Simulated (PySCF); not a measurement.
Method: PBE-D3(BJ)/def2-TZVP // B3LYP-D3(BJ)/def2-TZVP in PySCF. Isolated molecules, 0 K electronic values unless said otherwise. One relaxed conformer stands for a flexible species; it need not be the lowest. Excitations are Tamm–Dancoff values on a coarser integration grid. The basis has no diffuse functions, so Rydberg states are missing or too high.

Reference species (SMILES): `CC(=O)C=O` (O–C–C–O torsion 180°) (neutral, multiplicity 1).

The S1 excitation (TDA) comes out as 2.30 eV. The S1 oscillator strength is 0.000, the T1 excitation (TDA) is 1.73 eV and the LUMO is -3.85 eV.

Changed species: `CC(=O)C#N` (X = cyano; the reference has X = formyl).

Task: Give the shifts of the S1 excitation (TDA), S1 oscillator strength, T1 excitation (TDA) and LUMO.

Result: the S1 excitation (TDA) increases by 1.45 eV, to 3.75 eV; the S1 oscillator strength stays essentially unchanged; the T1 excitation (TDA) rises by 1.42 eV, to 3.15 eV; the LUMO rises by 0.28 eV, to -3.57 eV.
